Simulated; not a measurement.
Program: an electronic-structure code. Geometries: PBE0-D4/def2-TZVP. ΔE: electronic, gas phase. CCSD(T)/CBS is the MP2 limit (def2-TZVPP, def2-QZVPP) plus CCSD(T) − MP2 in def2-TZVPP, frozen cores. This one scheme is used for every species. DFT in def2-TZVPP. One conformer a species, not always the lowest.

Consider the substitution at a C–O bond: `[AlH2][O]C=S` + `C[SiH](O)Cl` → `C[SiH](Cl)OC=S` + `[OH][AlH2]`.

```csv
species,ωB97X-V energy (Eh)
`[AlH2][O]C=S`,-755.69663
`C[SiH](O)Cl`,-866.07395
`C[SiH](Cl)OC=S`,-1302.29810
`[OH][AlH2]`,-319.46996
```

(1) Work out ΔE.

Largest T1 diagnostic among the species: 0.018.

## Answers

(1) ΔE = (-1302.29810) + (-319.46996) − (-755.69663) − (-866.07395) = 0.00252 Eh = +6.6 kJ/mol. CCSD(T)/CBS gives +5.8 kJ/mol.

The D4 term adds −3.5 kJ/mol with B3LYP and −2.3 kJ/mol with PBE0; it sums over pairs of atoms, weighted by their polarisabilities, and B3LYP, whose exchange is more repulsive, gets the larger term. In def2-TZVPP, CCSD(T) changes the Hartree–Fock value by −9.1 kJ/mol (the triples alone add −1.4 kJ/mol) and MP2 changes it by −10.5 kJ/mol.

B3LYP here is the variant with VWN-RPA as its local correlation; programs differ in this.

Wall times of runs on species here (5 to 11 atoms): PBE0-D4/def2-TZVPP single point (4 runs), 0.7 to 4.2 s each; CCSD(T)/def2-TZVPP single point (4 runs), 2.9 s to 3 min each. They ran on 2 to 4 threads of AMD EPYC 9R45 or Intel Xeon Platinum 8488C (where recorded). Some hosts were shared with other jobs. The program was a development build.
